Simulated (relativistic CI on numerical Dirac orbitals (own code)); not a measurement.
## The 93-electron sequence from Np I to Lr XI

Method of calculation: Dirac-Coulomb-Breit CI, separate exchange-only KLI orbitals for each configuration, a model potential for QED, unscaled Slater integrals (own radial code, finite nucleus).

Configuration list (outside the closed core [Rn]): 5f⁷. The list is cut by size and lacks configurations that can hold low levels.

Energies above each ion's lowest level, in eV. Levels are followed by their leading LS label, which can pass from one level to another where the coupling changes.

```
    Ion  5f⁷ ⁸S°7/2  5f⁷ ⁶P°5/2  5f⁷ ⁶I°7/2  5f⁷ ⁶P°3/2  5f⁷ ⁶I°9/2
   Np I           0      1.7086      1.7626      1.7815      1.8328
  Pu II           0      2.5249      2.6606      2.6542      2.7783
 Am III           0      2.9814       3.138      3.1584      3.2926
  Cm IV           0      3.3128      3.4739      3.5438       3.667
   Bk V           0      3.5806      3.7414      3.8724      3.9674
  Cf VI           0      3.8082      3.9702      4.1679      4.2173
 Es VII           0      4.0084      4.1778      4.4435      4.4295
Fm VIII           0      4.1903      4.3766      4.7083      4.6139
  Md IX           ?           ?           ?           ?           ?
   No X           0      4.5274      4.7857      5.2338      4.9346
  Lr XI           0      4.6961      5.0118      5.5072      5.0877
```

Problem. Fill in the row of Md IX.

Solution. 5f⁷ ⁸S°7/2 0, 5f⁷ ⁶P°5/2 4.361, 5f⁷ ⁶I°7/2 4.5765, 5f⁷ ⁶P°3/2 4.9696, 5f⁷ ⁶I°9/2 4.7794 (eV).

The lowest level keeps the configuration 5f⁷ and J = 7/2 throughout.

Between Z = 100 and 103 the energy of 5f⁷ ⁶P°5/2 follows a local power law Z^3.9. For orientation: electrostatic splittings inside a shell grow about linearly with the screened charge, excitations that change n as its square, and fine structure as its fourth power; written in Z itself the exponents are larger, since the screened charge grows faster in proportion.

For Np I NIST ASD gives another ground level, 5f4 6d 7s2 6L11/2.

For Pu II NIST ASD gives another ground level, 5f6 7s 8F1/2.

The members near neutrality are the least accurate: they can be off by several eV, miss lower levels of configurations outside the list, or start from a wrong lowest level.

Time and hardware: 11 timed runs behind this took 0.25 to 0.51 s of wall time each (median 0.28 s), on one thread (processor not recorded).
